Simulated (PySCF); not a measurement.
## Mass spectrum arithmetic for `CC(C)C(C)(C)[S-]`

Species: `CC(C)C(C)(C)[S-]`.

Calculated for natural abundance.

Question: Find the molar and monoisotopic masses of [C6H13S]-.

Answer: For [C6H13S]-, with standard atomic weights, 6 × 12.011 + 1 × 32.060 + 13 × 1.008 = 117.230 g/mol. From the most abundant isotopes (12C, 32S, 1H), 6 × 12.000000 + 1 × 31.972071 + 13 × 1.007825 = 117.0738 u for neutral atoms; the ion's mass is 117.0743 u once 1 electron mass (0.000549 u) is added.

Question: What cluster does the ion itself show when like nominal masses merge?

Answer: 
```csv
nominal mass,m/z (centroid),relative intensity
117,117.0743,100.0
118,118.0773,7.4
119,119.0707,4.8
120,120.0737,0.3
```

Cut off at 0.1 %.

Question: What resolving power m/Δm just matches the spacing of the species with one 33S and with one 13C?

Answer: They lie 0.00397 u apart at mass 118.07, so m/Δm is about 30000.

Question: What is the composition by mass?

Answer: C 61.47 %, S 27.35 %, H 11.18 %.

Question: What share of all these ions is the monoisotopic species?

Answer: 0.9893^6 × 0.9493 × 0.999885^13 = 88.86 %.

Question: Protons, neutrons, electrons, and exact less nominal mass of the monoisotopic species?

Answer: 65 protons, 52 neutrons and 66 electrons; 117.0738 − 117 = +0.0738 u, electron masses as for neutral atoms.

Question: List the species in which a single atom is changed from its most abundant isotope.

Answer: Intensity in % of the monoisotopic species:

| isotope | mass shift (u) | m/z | intensity (%) |
| --- | --- | --- | --- |
| 33S | +0.99939 | 118.0737 | 0.80 |
| 13C | +1.00335 | 118.0777 | 6.49 |
| 2H | +1.00628 | 118.0806 | 0.15 |
| 34S | +1.99580 | 119.0701 | 4.52 |
| 36S | +3.99501 | 121.0694 | 0.02 |

Species under 0.02 % are left out.

Run time: the PBE0-D3(BJ)/def2-SVP geometry optimisation behind this (20 atoms in its input) needed 62 s of wall time on one thread (processor not recorded).
